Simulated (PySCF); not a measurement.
Precursor series W NH2-CH3. Isolated molecules, 0 K electronic values unless said otherwise. One relaxed conformer stands for each flexible species; it need not be the lowest.

Calculation: TPSSh-D3(BJ)/def2-TZVP // r2SCAN-D4/def2-SVP (PySCF). All candidates: neutral, multiplicity 1. 

```json
{
 "HOMO–LUMO gap": "4.23 eV",
 "HOMO": "-5.65 eV",
 "LUMO": "-1.41 eV"
}
```

Q: Name which member has these values.
(A) [W(NH2)(CH3)5]
(B) [W(NH2)6]
(C) [W(NH2)5(CH3)]
(D) [W(NH2)3(CH3)3]

A: B, [W(NH2)6]. The others give [W(NH2)5(CH3)]: 3.81 eV, -5.58 eV, -1.78 eV; [W(NH2)3(CH3)3]: 3.70 eV, -6.07 eV, -2.37 eV; [W(NH2)(CH3)5]: 3.42 eV, -6.14 eV, -2.72 eV
